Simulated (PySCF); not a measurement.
C$_{3}$H$_{9}$O$_{2}$Si, charge +1, singlet, at a GFN2-xTB geometry (a state made from the parent by changing its charge).

Input for PySCF:
```python
from pyscf import gto, scf, dft

mol = gto.M(
    atom='''
C    -2.44274558   -1.08809767    0.03961529
O    -1.06054902   -0.77186697   -0.02059282
Si   -0.01313020    0.39409487    0.04503691
C    -0.26510611    2.22953289    0.26665799
O     1.48864637   -0.00330412   -0.09535812
C     2.39692074   -1.07912590   -0.27804020
H    -3.01003715   -0.46201065   -0.64712299
H    -2.54392873   -2.13406261   -0.24756349
H    -2.80999092   -0.95053070    1.05582965
H     0.08715848    2.78198290   -0.60481628
H    -1.31341876    2.48184224    0.42192258
H     0.30129935    2.60198311    1.12054823
H     3.10954147   -1.05419355    0.54588751
H     2.92172128   -0.91769704   -1.21926212
H     1.88228444   -2.03712884   -0.29773090
''',
    basis='sto-3g',
    charge=1,
    verbose=4,
)

mf = dft.RKS(mol)
mf.xc = 'b3lyp'
mf.kernel()
```

Task: What is the computed number of basis functions (B3LYP/STO-3G (PySCF))?

Result: 43

Task: Estimate the nuclear repulsion energy that B3LYP/STO-3G returns for this input.

Result: 315.0214 Eh

Task: Predict the HOMO energy from B3LYP/STO-3G.

Result: -10.81 eV

Task: What is the computed total energy (B3LYP/STO-3G)?

Result: -552.648440 Ha

Task: Give the HOMO-LUMO gap at the level B3LYP/STO-3G.

Result: 7.12 eV

Task: Estimate the Mulliken (on the basis functions themselves) charges in atom order that B3LYP/STO-3G returns for this input.

Result: C1 -0.11, O2 -0.34, Si3 1.14, C4 -0.39, O5 -0.34, C6 -0.11, H7 0.12, H8 0.14, H9 0.12, H10 0.13, H11 0.13, H12 0.13, H13 0.13, H14 0.13, H15 0.12
